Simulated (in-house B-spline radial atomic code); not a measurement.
Inner levels of dubnium as electrons are removed. A shift is the extra binding of the orbital against the neutral atom ([Rn] 5f14 6d3/2(3) 7s2). The density at the nucleus is averaged over the nuclear charge. Computed with an all-electron radial atomic-structure program (B-spline basis): Dirac-Hartree-Fock, jj configuration that fills j = l - 1/2 first, finite nuclei.

A number in brackets counts the electrons of a j subshell.

```tsv
ion	configuration	shift of 1s1/2 (eV)	shift of 3d5/2 (eV)	shift of 2p3/2 (eV)	radius of 1s1/2 (bohr)	radius of 3d5/2 (bohr)	radius of 2p3/2 (bohr)	Σ<r²> (bohr²)	change of density at nucleus (bohr⁻³)
Db70+	[Ar] 3d10 4s2 4p1/2(2) 4p3/2(3)	4629.92	4373.41	4581.8	0.01106	0.11654	0.048006	0.78648	7704.5
Db71+	[Ar] 3d10 4s2 4p1/2(2) 4p3/2(2)	4770.41	4487.28	4709.18	0.011059	0.1164	0.047996	0.70703	11861.3
Db72+	[Ar] 3d10 4s2 4p1/2(2) 4p3/2(1)	4912.02	4601.84	4837.46	0.011059	0.11626	0.047987	0.62865	16065.8
Db73+	[Ar] 3d10 4s2 4p1/2(2)	5054.75	4717.11	4966.64	0.011059	0.11613	0.047977	0.55133	20318.7
Db74+	[Ar] 3d10 4s2 4p1/2(1)	5224.91	4844.62	5112.73	0.011058	0.11595	0.04796	0.48986	5620.7
Db75+	[Ar] 3d10 4s2	5396.56	4972.92	5259.89	0.011057	0.11577	0.047943	0.42925	-9378
Db76+	[Ar] 3d10 4s1	5555.27	5098.52	5401.54	0.011057	0.11561	0.047929	0.36688	-112445
Db77+	[Ar] 3d10	5715.12	5224.78	5544.09	0.011057	0.11544	0.047915	0.30526	-217130
Db78+	[Ar] 3d3/2(4) 3d5/2(5)	5971.1	5424.8	5788.34	0.011057	0.11485	0.047876	0.28743	-210763
Db79+	[Ar] 3d3/2(4) 3d5/2(4)	6229.49	5626.35	6034.64	0.011057	0.11427	0.047837	0.26997	-204306
Db80+	[Ar] 3d3/2(4) 3d5/2(3)	6490.29	5829.44	6282.98	0.011057	0.11369	0.047797	0.25285	-197761
Db81+	[Ar] 3d3/2(4) 3d5/2(2)	6753.5	6034.07	6533.36	0.011057	0.11312	0.047756	0.23607	-191126
```

Run times: 13 timed runs behind this needed 0.25 to 1.7 s of wall time each (median 0.37 s), on one thread (processor not recorded).
